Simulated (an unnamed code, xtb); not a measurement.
Breaking the C4–H7 bond in C2H6Te (SMILES CC[TeH]) (multiplicity 1 held, fragments rigid). Energies count from the point at 1.090 Å.
Geometry at that point (charge 0, multiplicity 1):
```xyz
9

Te    -0.44138    -0.15496     0.45191
H     -1.52418    -0.01189    -0.80339
C      1.28067    -0.19807    -0.88149
C      1.48408     1.08238    -1.67198
H      1.15128    -1.06511    -1.52491
H      2.11709    -0.39946    -0.21240
H      1.60691     1.94173    -1.01244
H      0.63485     1.28423    -2.32608
H      2.37746     1.00278    -2.29931
```

```
level                                   energy at R = 3.489 Å (kJ/mol)  cost
--------------------------------------  ------------------------------  ----
GFN2-xTB                                                         543.3     -
R-HF/def2-SVP                                                    793.9     -
U-HF/def2-SVP                                                    375.9     -
R-MP2/def2-SVP                                                   618.7     -
U-MP2/def2-SVP                                                   466.9     -
R-SCS-MP2/def2-SVP                                               590.1     -
U-SCS-MP2/def2-SVP                                               471.7     -
R-CCSD/def2-SVP                                                  517.8     -
U-CCSD/def2-SVP                                                  467.5     -
R-CCSD(T)/def2-SVP                                               417.8     -
U-CCSD(T)/def2-SVP                                               469.9     -
CASSCF(2,2)/def2-SVP                                             422.3     -
SC-NEVPT2 on CASSCF(2,2)/def2-SVP                                461.9    ×2
FIC-NEVPT4(SD) on CASSCF(2,2)/def2-SVP                           465.8    ×1
FIC-MRCISD on CASSCF(2,2)/def2-SVP                               459.7     -
FIC-MRCISD+Q on CASSCF(2,2)/def2-SVP                             465.8    ×1
```

The rows run from 375.9 (U-HF/def2-SVP) to 793.9 kJ/mol (R-HF/def2-SVP). In def2-SVP the value moves R-HF 793.9, R-MP2 618.7, R-CCSD 517.8, R-CCSD(T) 417.8, a shift of -376.1 from R-HF to R-CCSD(T). At this stretch restricted coupled cluster fails, so neither of its values is the bond's true energy: R-CCSD ends too high and the perturbative triples pull R-CCSD(T) too low, against 469.9 kJ/mol from U-CCSD(T) and 465.8 from FIC-MRCISD+Q.

Restricted levels (R-, RO-) in cc, def2 and unpolarised 6-31G sets keep to the state of the molecule at rest. Unrestricted levels (U-) break spin symmetry where that is lower. Active spaces are followed from a long bond inwards. Levels need not reach the same state.

Cores are frozen in the correlated methods. Filled d and f shells under p-block atoms count as core.

Doubts at one or more of the structures used: a restricted determinant that unrestricted orbitals would lower (R-HF/def2-SVP, R-MP2/def2-SVP, R-SCS-MP2/def2-SVP, R-CCSD/def2-SVP, R-CCSD(T)/def2-SVP); a spin-contaminated determinant (U-HF/def2-SVP, U-MP2/def2-SVP, U-SCS-MP2/def2-SVP, U-CCSD/def2-SVP, U-CCSD(T)/def2-SVP); other coupled-cluster roots lie near (R-CCSD/def2-SVP, R-CCSD(T)/def2-SVP); T1 above 0.05 (R-CCSD/def2-SVP, R-CCSD(T)/def2-SVP).

Codes used: the unnamed code with Gaussian orbitals; xtb for the GFN methods. Values without a source in brackets are computed. In def2 rows elements past Kr take small-core potentials, without spin–orbit coupling. The GFN methods have no spin term and hold the electronic entropy of 300 K.

Costs are rough ratios of core time to FIC-NEVPT4(SD) on CASSCF(2,2)/def2-SVP (about 7 s over the structures, on one shared machine); a dash marks a level with no comparable run of its own.
